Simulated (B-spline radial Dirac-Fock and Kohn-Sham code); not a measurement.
**Core and valence levels of Cf³⁺**

System: the Cf³⁺ ion, [Rn] 5f9; nuclear rms radius 5.8435 fm (A = 251).

Method: ΔSCF Dirac-Fock with Breit, self-energy and vacuum polarisation, finite nucleus, configuration average. Computed with an atomic code on a B-spline grid. Correlation and solid-state effects are left out. Energies are counted from the vacuum level.

All terms are in eV, carry their sign (relaxation lowers the binding energy) and add up to the binding energy; ⟨r⟩ is the mean radius of the orbital in the initial state.

```
subshell  −ε (Koopmans)  relaxation    Breit      QED  binding energy  ⟨r⟩ (bohr)
       K       136005.0     -111.62  -599.98  -321.65        134971.8       0.012
      L1        26256.0      -67.17   -77.04   -55.54         26056.3       0.051
      L2        25351.9      -73.49  -127.69    -6.17         25144.5       0.041
      L3        20080.6      -66.03   -64.49    -7.66         19942.4       0.052
      M1         6873.0      -38.88   -15.67   -13.03          6805.4       0.133
      M2         6460.2      -40.67   -26.33    -1.86          6391.3       0.125
      M3         5214.2      -36.54   -12.41    -2.12          5163.1       0.145
      M4         4574.1      -40.51   -11.35     0.85          4523.0       0.125
      M5         4332.7      -39.21    -7.52     0.27          4286.2       0.130
      N1         1884.2      -19.06    -3.74    -3.54          1857.9       0.289
      N2         1693.1      -19.31    -6.41    -0.43          1666.9       0.286
      N3         1354.0      -17.12    -2.57    -0.52          1333.8       0.323
      N4         1052.2      -17.55    -2.01     0.25          1032.9       0.317
      N5          991.0      -16.93    -1.06     0.11           973.1       0.328
      N6          593.1      -18.10    -0.15     0.24           575.1       0.313
      N7          576.5      -17.75     0.27     0.18           559.3       0.318
      O1          468.4       -8.17    -0.88    -0.92           458.4       0.594
      O2          388.4       -7.84    -1.47    -0.09           379.0       0.614
      O3          303.0       -6.56    -0.49    -0.11           295.8       0.690
      O4          183.1       -5.68    -0.27     0.07           177.2       0.761
      O5          170.0       -5.31    -0.07     0.04           164.6       0.788
    O6,7          40.15       -2.88     0.11     0.04           37.42       1.125
      P1          95.79       -1.53    -0.17    -0.19           93.90       1.310
      P2          69.33       -1.30    -0.25    -0.01           67.77       1.435
      P3          54.07       -0.81    -0.06    -0.01           53.18       1.665
```

For the deepest level, K (1s), the Breit terms make up -0.445 % of the binding energy, QED -0.238 % and orbital relaxation -0.083 %.

Going to the tabulated ground configuration of the next ion removes an electron from O6,7 (5f), computed at 37.42 eV. NIST lists 37.7 ± 0.4 eV as the ionisation energy of this species (semi-empirical), +0.28 eV from the computed value, within the stated uncertainty.
